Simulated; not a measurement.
Gas-phase electronic energies from the program, PBE0-D4/def2-TZVP geometries. CBS: MP2 limit from def2 TZ/QZ plus the TZ coupled-cluster correction, frozen cores. This one scheme is used for every species. Functionals use def2-TZVPP. B3LYP here is the variant with VWN-RPA as its local correlation; programs differ in this. For Se outer-core shells are correlated without core-valence functions, which leaves a few kJ/mol of doubt a bond. Scalar relativity is left out up to krypton. One conformer a species, not always the lowest.

Reaction (cleavage of the P–Si bond): `C[SiH](O)P` + H₂Se → `P[SeH]` + `C[SiH2]O`

```json
{"species": "`C[SiH](O)P`", "B3LYP energy (Eh)": "-748.56792"}
{"species": "H₂Se", "B3LYP energy (Eh)": "-2402.79026"}
{"species": "`P[SeH]`", "B3LYP energy (Eh)": "-2744.78377"}
{"species": "`C[SiH2]O`", "B3LYP energy (Eh)": "-406.57411"}
```

(1) Work out ΔE.

Largest T1 diagnostic among the species: 0.012.

## Answers

(1) ΔE = (-2744.78377) + (-406.57411) − (-748.56792) − (-2402.79026) = 0.00030 Eh = +0.8 kJ/mol. CCSD(T)/CBS gives +7.7 kJ/mol.

In def2-TZVPP, CCSD(T) changes the Hartree–Fock value by +14.9 kJ/mol (the triples alone add +1.7 kJ/mol) and MP2 changes it by +12.3 kJ/mol. The D4 term adds +4.9 kJ/mol with B3LYP and +3.0 kJ/mol with PBE0; it sums over pairs of atoms, weighted by their polarisabilities, and B3LYP, whose exchange is more repulsive, gets the larger term.

Wall-clock times of runs on species here (3 to 11 atoms): PBE0-D4/def2-TZVPP single point (4 runs), 0.56 to 3 s each on 2 to 4 threads; PBE0-D4/def2-TZVP vibrational analysis (3 runs), 4.5 s to 2.1 min each on 2 threads. They ran on various AMD EPYC, Arm Neoverse and Intel Xeon processors (where recorded). Some hosts were shared, and the program was a development build.
